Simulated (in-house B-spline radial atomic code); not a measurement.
The protactinium ion Pa⁶⁺: [Xe] (4f5/2)6 (4f7/2)7 5d10 6s2 (6p1/2)2 (6p3/2)3 (7d5/2)1 (an excited or competing configuration)

All numbers are computed (Dirac-Hartree-Fock, average of the jj configuration; Fermi nucleus of rms radius 5.69952 fm) with an all-electron radial atomic-structure program (B-spline basis), not measured.

Effective charges: Z_r = [3n² - l(l+1)]/(2<r>) from the radius, Z_e = n√(-2ε) from the energy, and Slater's rules. Values are occupation-weighted means over j. An effective charge above Z reflects the relativistic contraction of the inner shells.

```tsv
shell	electrons	ε (eV)	<r> (bohr)	Z_r	Z_e	Slater
1s	2	-113520	0.01388	108.08	91.34	90.70
2s	2	-21391	0.05748	104.38	79.30	86.85
2p	6	-18175	0.05338	93.67	73.10	86.85
3s	2	-5547.8	0.1494	90.33	60.58	79.75
3p	6	-4625.4	0.1526	81.89	55.31	79.75
3d	10	-3672	0.1403	74.83	49.28	69.85
4s	2	-1526.8	0.3246	73.94	42.37	63.25
4p	6	-1215	0.3462	66.43	37.80	63.25
4d	10	-853.98	0.3611	58.15	31.69	51.85
4f	13	-489.59	0.3577	50.33	23.99	40.80
5s	2	-419.28	0.6775	55.35	27.76	34.20
5p	6	-317.39	0.7521	48.53	24.15	34.20
5d	10	-192.67	0.8754	39.41	18.82	20.85
6s	2	-129.26	1.413	38.23	18.49	14.60
6p	5	-99.005	1.605	33.02	16.19	14.60
7d	1	-33.665	3.964	17.79	11.01	7.00
```

The least bound orbital is 7d5/2 at -33.66 eV, and it is also the most diffuse (<r> = 3.964 bohr). The part-filled 4f shell lies below the filled 6s shell in orbital energy.

For the 1s electron the small component carries 12.4 % of the norm, the zero-frequency Breit interaction raises the level by 491.9 eV, self-energy by 334.9 eV, and vacuum polarisation lowers it by 82.2 eV.

The density falls to 0.001 bohr⁻³ at 4.764 bohr; Σ<r²> = 54.628 bohr² gives, by the non-relativistic formula and without the paramagnetism of open shells, a Langevin diamagnetic susceptibility of -43.26×10⁻⁶ cm³/mol.

Time and hardware: the calculation behind this needed 1.7 s of wall time on one thread (processor not recorded).
